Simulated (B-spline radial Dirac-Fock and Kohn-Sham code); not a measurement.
**Magnetic form factor of the 4f shell of Cf³⁹⁺**

System: the Cf³⁹⁺ ion, 1s2 2s2 2p6 3s2 3p6 3d10 4s2 4p6 4d10 4f13.

Input of the calculation (task.json; shells as n, l, electrons):

```json
{"items": [{
  "Z": 98,
  "q": 39,
  "cfg": [[1, 0, 2], [2, 0, 2], [2, 1, 6], [3, 0, 2], [3, 1, 6], [3, 2, 10], [4, 0, 2], [4, 1, 6], [4, 2, 10], [4, 3, 13]],
  "A": 251,
  "rrms": 5.8435,
  "do": ["scatter"],
  "s": [0.0, 0.09, 0.11, 0.13, 0.16, 0.19, 0.23, 0.28, 0.35, 0.42, 0.51, 0.62, 0.75, 0.91, 1.11, 1.34, 1.63, 1.98, 2.4, 2.91, 3.54, 4.29, 5.21],
  "pz": [0, 0.1, 0.2, 0.3, 0.4, 0.5, 0.6, 0.8, 1.0, 1.2, 1.4, 1.6, 1.8, 2.0, 2.5, 3.0, 4.0, 5.0, 7.0, 10.0, 15.0, 20.0, 30.0, 40.0, 60.0, 100.0],
  "hv_scatter": [1000, 8047.8, 17479.3, 20000, 30000, 50000, 200000, 1000000]
}]}
```

Launch: `python xray_run.py task.json out`

Calculated with an atomic code on a B-spline grid, using configuration-average Dirac-Fock orbitals. ⟨j_K⟩ is the integral of the 4f radial density with the spherical Bessel function j_K(4πsr), s = sin θ/λ.

Hund's rules give S = 1/2, L = 3, J = 7/2 for 4f13, so g = 1.143, and the dipole approximation is F = ⟨j0⟩ + C₂⟨j2⟩ with C₂ = (2 − g)/g = 0.750.

| s (Å⁻¹) | ⟨j0⟩ | ⟨j2⟩ | ⟨j4⟩ | ⟨j6⟩ | F (dipole) |
| --- | --- | --- | --- | --- | --- |
| 0 | 1.0000 | 0.0000 | 0.0000 | 0.0000 | 1.0000 |
| 0.09 | 0.9939 | 0.0024 | 0.0000 | 0.0000 | 0.9957 |
| 0.11 | 0.9909 | 0.0036 | 0.0000 | 0.0000 | 0.9936 |
| 0.13 | 0.9873 | 0.0051 | 0.0000 | 0.0000 | 0.9911 |
| 0.16 | 0.9809 | 0.0076 | 0.0000 | 0.0000 | 0.9866 |
| 0.19 | 0.9731 | 0.0107 | 0.0000 | 0.0000 | 0.9811 |
| 0.23 | 0.9609 | 0.0155 | 0.0001 | 0.0000 | 0.9725 |
| 0.28 | 0.9425 | 0.0227 | 0.0002 | 0.0000 | 0.9596 |
| 0.35 | 0.9117 | 0.0347 | 0.0005 | 0.0000 | 0.9376 |
| 0.42 | 0.8752 | 0.0485 | 0.0010 | 0.0000 | 0.9116 |
| 0.51 | 0.8215 | 0.0685 | 0.0021 | 0.0000 | 0.8729 |
| 0.62 | 0.7475 | 0.0949 | 0.0043 | 0.0001 | 0.8187 |
| 0.75 | 0.6525 | 0.1269 | 0.0085 | 0.0004 | 0.7476 |
| 0.91 | 0.5316 | 0.1636 | 0.0163 | 0.0010 | 0.6543 |
| 1.11 | 0.3867 | 0.1999 | 0.0299 | 0.0028 | 0.5366 |
| 1.34 | 0.2425 | 0.2237 | 0.0496 | 0.0067 | 0.4103 |

Radial moments of the shell: ⟨r²⟩ = 0.1023, ⟨r⁴⟩ = 0.01716, ⟨r⁶⟩ = 0.004297 in powers of bohr.
